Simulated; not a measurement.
Numerical settings for the protactinium ion Pa+, [Rn] 5f2 7s2. Method: scalar-relativistic Kohn-Sham, r2SCAN, spin-polarised, spherical densities, finite nucleus; open shells are filled with parallel spins first (spin-orbit coupling, left out, can overturn this in heavy ions); meta-GGA in the generalised Kohn-Sham scheme; Fermi nuclear charge, rms radius 5.6995 fm; computed with a radial shooting solver on a logarithmic mesh with Libxc functionals. The defaults (mesh step 0.008 in ln r, mesh end at 40 bohr or more with all orbitals vanishing there, Anderson mixing 0.5 over 9 steps, residual threshold near 1e-9 with the energy settled to 1e-9 hartree or 1e-11 of itself, here a cap of 61 iterations) give E = -27193.625 hartree and 7s at -9.606 eV in 12 iterations. Times are rough (one thread of a shared host). Changes against that run (0 stands for a change within the tolerance of the run):

| setting | iterations | converged | E (mhartree) | e(7s) (meV) | CPU (s) |
|---|---|---|---|---|---|
| mesh step in ln r 0.03 | 12 | yes | -0.102 | -0.0152 | 0.09 |
| mesh step in ln r 0.02 | 12 | yes | -0.0244 | 0 | 0.12 |
| mesh step in ln r 0.08 | 2 | no | diverged | - | 0.02 |
| mesh end (bohr) 1 | 11 | level above zero | +5.46e+05 | +2.15e+06 | 0.23 |
| mesh end (bohr) 8 | 12 | yes | +6.91 | +226 | 0.32 |
| residual threshold 0.001 | 11 | yes | 0 | -0.114 | 0.28 |
| residual threshold 0.1 | 11 | yes | 0 | -0.114 | 0.23 |
| mixing 0.01 | 20 | yes | 0 | +0.0355 | 0.4 |
| linear mixing, mixing 0.05 | 61 | no | +59.4 | -131 | 1.1 |
| linear mixing, mixing 0.5 | 22 | yes | +0.00196 | +0.0323 | 0.39 |
| mixing history 20 | 14 | yes | 0 | +0.024 | 0.28 |
| iteration cap 3 | 3 | no | +291 | -580 | 0.09 |

Settled on a wrong energy, with an occupied level pushed above zero by the early mesh end: mesh end (bohr) 1 (+546 hartree). Apart from these: settings that end as converged yet miss the energy by more than 1 mhartree: mesh end (bohr) 8 (+0.00691 hartree). A mesh that ends early acts as a hard wall.

Hardware used for the timed runs behind this: one thread of Intel Xeon 6975P-C. The machines were shared with other jobs.
